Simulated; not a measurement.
A set of 12 reactions (ligand exchange), with CCSD(T)/CBS values in kJ/mol:

```csv
reaction,ΔE
`BNCCN` + `[SiH3][GaH][SH]` → `B[S][GaH][SiH3]` + `NCCN`,78.8
`C[SiH2]S[SiH](Cl)Cl` + `CCS` → `CCS[SiH2]C` + `S[SiH](Cl)Cl`,13.7
`C[SiH2][CH2][GeH3]` + `C=CN[SiH2]Cl` → `C=C[N]([GeH3])[SiH2]Cl` + `C[SiH2]C`,-19.3
`CN(C)[Si]O` + H–F → `O[Si]F` + `CNC`,-74.8
`OC([SiH3])[SiH2]Cl` + `[NH2][In]([OH])[SH]` → `[NH2][In]([SH])[O][SiH3]` + `OC[SiH2]Cl`,-114.7
`FB1CO1` + `BO` → `BOB1CO1` + H–F,28.9
`B[BH][GeH3]` + `CNC` → `C[N](C)[GeH3]` + `BB`,9.3
`[GeH3][SbH2]` + `C=N` → `C=[N][GeH3]` + `[SbH3]`,54.8
`N[SiH](O)S` + NH₃ → `N[SiH](N)O` + H₂S,-4.2
`N=[CH][Al]([SH])[Cl]` + H₂S → `[SH][Al]([SH])[Cl]` + `C=N`,-120.8
`[BH2][GeH2][SiH3]` + `NCCN` → `BNCCN` + `[SiH3][GeH3]`,-165.8
`C=N[SiH2]NC` + H–F → `C=N[SiH2]F` + CH₃NH₂,-84.2
```

Computed with an electronic-structure code on PBE0-D4/def2-TZVP structures; ΔE is electronic, products minus reactants. CBS: MP2 limit from def2 TZ/QZ plus the TZ coupled-cluster correction, frozen cores. This one scheme is used for every species. Functionals use def2-TZVPP. B3LYP here is the variant with VWN-RPA as its local correlation; programs differ in this. Elements past krypton have def2 core potentials. For Ga, Ge, In, Sb outer-core shells are correlated without core-valence functions, which leaves a few kJ/mol of doubt a bond. Scalar relativity is left out up to krypton. Each species was taken in one conformer, which may not be the lowest.

Task: Give the mean, mean absolute and largest difference (level minus CCSD(T)/CBS, kJ/mol) for: r2SCAN-D4, B3LYP-D4, ωB97X-V, ωB97M-V, B2PLYP, PBE, r2SCAN, PBE0, MP2/def2-TZVPP, SCS-MP2/def2-TZVPP, CCSD(T)/def2-TZVPP, MP2/def2-QZVPP, HF/CBS(def2), MP2/CBS(def2). (Estimate.)

Result: Computed: 
| level | mean | mean absolute | largest |
| --- | --- | --- | --- |
| r2SCAN-D4 | 1.1 | 4.2 | 10.3 |
| B3LYP-D4 | 0.0 | 3.5 | -8.6 |
| ωB97X-V | -1.2 | 3.7 | -10.1 |
| ωB97M-V | -0.5 | 4.1 | -10.6 |
| B2PLYP | -2.2 | 5.2 | -11.2 |
| PBE | 5.0 | 8.1 | 19.3 |
| r2SCAN | 0.8 | 4.9 | 11.3 |
| PBE0 | 2.8 | 5.7 | 14.6 |
| MP2/def2-TZVPP | -1.5 | 3.5 | -8.6 |
| SCS-MP2/def2-TZVPP | -3.6 | 4.4 | -11.2 |
| CCSD(T)/def2-TZVPP | -0.9 | 2.2 | -7.3 |
| MP2/def2-QZVPP | -1.2 | 3.0 | -7.8 |
| HF/CBS(def2) | -10.4 | 12.3 | -32.7 |
| MP2/CBS(def2) | -0.6 | 3.2 | -6.8 |

The largest T1 diagnostic in the set is 0.015, for `[NH2][In]([OH])[SH]` (customary mark 0.02).

CCSD(T)/CBS is a level of theory with its own doubt, and the functionals carry their triple-zeta basis error, so these figures describe this set and don't rank the functionals.

Wall times of runs on species here (2 to 15 atoms): PBE0-D4/def2-TZVPP single point (41 runs), 0.15 to 15 s each on 2 to 4 threads, plus one NVIDIA H100 GPU for 4 of the runs; wB97X-V/def2-TZVPP single point (41 runs), 0.4 to 33 s each on 2 to 4 threads, plus one NVIDIA H100 GPU for 4 of the runs; MP2/def2-QZVPP single point (34 runs), 3.2 to 40 s each on 2 to 4 threads, plus one NVIDIA H100 GPU for 6 of the runs; PBE0-D4/def2-TZVP vibrational analysis (34 runs), 1.2 s to 3.6 min each on 2 to 4 threads, plus one NVIDIA H100 GPU for one of the runs. They ran on various AMD EPYC, Arm Neoverse and Intel Xeon processors (where recorded). Some hosts and some GPUs were shared, and the program was a development build.
